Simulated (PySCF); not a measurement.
# How methods differ on the electron affinity of Fr

Fr⁻ [Rn] 7s2 (1S) → Fr [Rn] 7s1 (2S), as a difference of total energies. Calculation: PySCF 2.14, in aug-cc-pwCVTZ-X2C with one added diffuse shell each of s, p, d, f type (13s12p10d6f, 141 functions); scalar relativity by spin-free X2C-1e. Correlated levels: valence: [Rn] frozen. The calculations carry no spin-orbit coupling.

```tsv
method	electron affinity (eV)
UHF	-0.058
MP2 (valence)	0.276
SCS-MP2 (valence)	0.343
CCSD (valence)	0.422
```

A negative affinity means that the anion lies above the atom at that level of theory.

With two correlated electrons CCSD is exact in that space.

The coupled-cluster amplitudes are large for Fr⁻ (T1 above 0.03 or a double amplitude above 0.15), so a single reference is strained.
